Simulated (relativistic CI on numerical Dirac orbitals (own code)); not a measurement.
# Inner-shell lines of Cd XXV

These numbers are calculated, not measured: Dirac-Coulomb-Breit CI, orbitals from a KLI potential per configuration, model QED (radiative potential, 1s self-energy scaled to tabulated hydrogen-like ionisation energies), unscaled Slater integrals (own radial code, finite nucleus).

CI space (outside the closed core 1s2 2p6 3s2 3p6): 2s²3d⁶, 2s3d⁶4p. Levels of other configurations are missing.

The table holds the strongest lines. The upper levels have an inner-shell vacancy. Auger decay, open to those above the ionisation limit, is not computed, and radiative decays to configurations outside the model are missing too. Absolute energies can be off by a few tenths of a per cent, so close lines can change order. LS names give the leading component, which can be well under half, for lower levels too. Brackets number the levels in order of energy.

```
E (eV)               Upper            Lower   A (s⁻¹)  gA (s⁻¹)
4235.7   2s3d⁶4p ³I°7 [59]   2s²3d⁶ ³H6 [7]  9.17e+12  1.38e+14
4240.4  2s3d⁶4p ³K°7 [131]  2s²3d⁶ ¹I6 [19]  1.06e+13  1.58e+14
4244.4   2s3d⁶4p ⁵F°4 [61]   2s²3d⁶ ⁵D3 [3]  1.00e+13  9.02e+13
4244.6   2s3d⁶4p ⁵D°4 [47]   2s²3d⁶ ⁵D4 [1]  1.08e+13  9.68e+13
4245.0   2s3d⁶4p ⁵D°3 [64]   2s²3d⁶ ⁵D3 [3]  1.29e+13  9.05e+13
4247.1  2s3d⁶4p ⁵H°7 [110]   2s²3d⁶ ³H6 [7]  6.52e+12  9.78e+13
4247.2  2s3d⁶4p ³I°5 [152]  2s²3d⁶ ³H4 [12]  8.05e+12  8.86e+13
4248.6  2s3d⁶4p ³H°6 [179]  2s²3d⁶ ³G5 [14]  6.95e+12  9.03e+13
4249.3  2s3d⁶4p ³I°5 [107]   2s²3d⁶ ³H4 [6]  9.24e+12  1.02e+14
4250.0  2s3d⁶4p ³K°7 [219]  2s²3d⁶ ¹I6 [19]  5.61e+12  8.41e+13
4250.1  2s3d⁶4p ³H°6 [129]   2s²3d⁶ ³H6 [7]  9.11e+12  1.18e+14
4251.0  2s3d⁶4p ³G°5 [134]   2s²3d⁶ ³H6 [7]  8.18e+12  9.00e+13
4253.2  2s3d⁶4p ⁵H°7 [154]   2s²3d⁶ ³H6 [7]  6.83e+12  1.02e+14
4253.9  2s3d⁶4p ¹I°6 [252]  2s²3d⁶ ¹I6 [19]  1.45e+13  1.88e+14
4254.2  2s3d⁶4p ³G°5 [361]  2s²3d⁶ ¹G4 [32]  1.05e+13  1.16e+14
4255.3  2s3d⁶4p ¹G°4 [365]  2s²3d⁶ ¹G4 [32]  1.54e+13  1.38e+14
4256.6  2s3d⁶4p ¹F°3 [368]  2s²3d⁶ ¹G4 [32]  1.21e+13  8.50e+13
4256.8  2s3d⁶4p ¹F°3 [389]  2s²3d⁶ ¹D2 [33]  1.62e+13  1.13e+14
4257.0  2s3d⁶4p ³I°7 [275]  2s²3d⁶ ¹I6 [19]  8.76e+12  1.31e+14
4259.0  2s3d⁶4p ³H°6 [270]  2s²3d⁶ ³G5 [14]  6.32e+12  8.22e+13
```

The run behind this took 0.87 s on one thread (processor not recorded).
